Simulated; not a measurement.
def2 core potentials replace the inner electrons of Sn.

# [(CF3Sn)12O14(OH)6]2+ (charge 2, multiplicity 1)

Level of theory: PBE-D3(BJ)/def2-SVP.

```
Property                                       Result
--------------------------------------  -------------
HOMO                                        -12.02 eV
LUMO                                         -9.04 eV
HOMO–LUMO gap                                 2.98 eV
vertical electron affinity (Delta-SCF)        7.70 eV
total energy                            -8122.2752 Ha
```

```xyz
86

Sn     3.2695     0.0002    -0.2104
Sn     1.6356     2.8320     0.2019
Sn    -1.6346     2.8332    -0.2042
Sn    -3.2690     0.0023     0.2106
Sn    -1.6354    -2.8298    -0.2020
Sn     1.6347    -2.8308     0.2040
O      2.5902     1.3387     1.3090
O     -0.1335     2.9048     1.3127
O     -2.4502     1.5749     1.3167
O     -2.4434    -1.5664     1.3178
O     -0.1335    -2.9079     1.3146
O      2.5833    -1.3324     1.3102
Sn     1.9577     0.0028     2.8716
Sn    -0.9721     1.6937     2.8756
Sn    -0.9714    -1.6889     2.8767
O      0.0033     0.0024     2.0480
O      0.9289     1.6009     3.8924
O     -1.8388     0.0026     3.8976
O      0.9283    -1.5943     3.8946
O      2.4508     1.5715    -1.3177
O      0.1348     2.9024    -1.3148
O     -2.5894     1.3397    -1.3100
O     -2.5836    -1.3316    -1.3090
O      0.1326    -2.9099    -1.3127
O      2.4428    -1.5689    -1.3168
Sn     0.9736     1.6902    -2.8767
Sn    -1.9572     0.0015    -2.8718
Sn     0.9708    -1.6922    -2.8754
O     -0.0032     0.0001    -2.0481
O     -0.9268     1.5974    -3.8948
O     -0.9298    -1.5980    -3.8923
O      1.8387    -0.0015    -3.8980
C      5.4940    -0.0628    -0.4128
F      5.8119     0.1362    -1.6980
F      5.9272    -1.2653    -0.0218
F      6.0463     0.8887     0.3430
C      2.7144     4.7780     0.4032
F      3.8633     4.7286    -0.2754
F      2.9632     4.9937     1.7011
F      1.9420     5.7567    -0.0771
C     -2.6887     4.7939    -0.4003
F     -1.8491     5.7693    -0.0389
F     -3.7698     4.8098     0.3823
F     -3.0506     4.9597    -1.6785
C     -5.4934    -0.0539     0.4142
F     -5.8084     0.1192     1.7039
F     -5.9348    -1.2446    -0.0023
F     -6.0407     0.9176    -0.3198
C     -2.7963    -4.7286    -0.3993
F     -2.2187    -5.6901     0.3246
F     -2.8180    -5.0832    -1.6901
F     -4.0438    -4.5191     0.0322
C      2.7983    -4.7282     0.4018
F      4.0527    -4.5083    -0.0038
F      2.2388    -5.6836    -0.3439
F      2.7975    -5.0976     1.6886
C      3.8686     0.0003     4.0194
F      4.9037    -0.0019     3.1601
F      3.9399    -1.0949     4.7936
F      3.9445     1.0950     4.7934
C     -1.9233     3.3472     4.0292
F     -1.0097     3.9522     4.8059
F     -2.9098     2.8635     4.8014
F     -2.4378     4.2486     3.1737
C     -1.9257    -3.3424     4.0275
F     -1.0135    -3.9546     4.7997
F     -2.4464    -4.2384     3.1696
F     -2.9084    -2.8571     4.8037
H      1.2982     2.2388     4.5345
H     -2.5744     0.0031     4.5414
H      1.2980    -2.2332     4.5355
C      1.9252     3.3462    -4.0260
F      2.9064     2.8645    -4.8059
F      2.4469     4.2407    -3.1669
F      1.0101     3.9596    -4.7942
C     -3.8693     0.0026    -4.0178
F     -4.9034    -0.0024    -3.1573
F     -3.9418    -1.0897    -4.7958
F     -3.9458     1.1001    -4.7877
C      1.9246    -3.3450    -4.0277
F      2.9070    -2.8589    -4.8038
F      1.0120    -3.9564    -4.8001
F      2.4456    -4.2418    -3.1710
H     -1.2968     2.2371    -4.5346
H     -1.2983    -2.2345    -4.5363
H      2.5742    -0.0019    -4.5420
```
Charge +2, spin multiplicity 1.
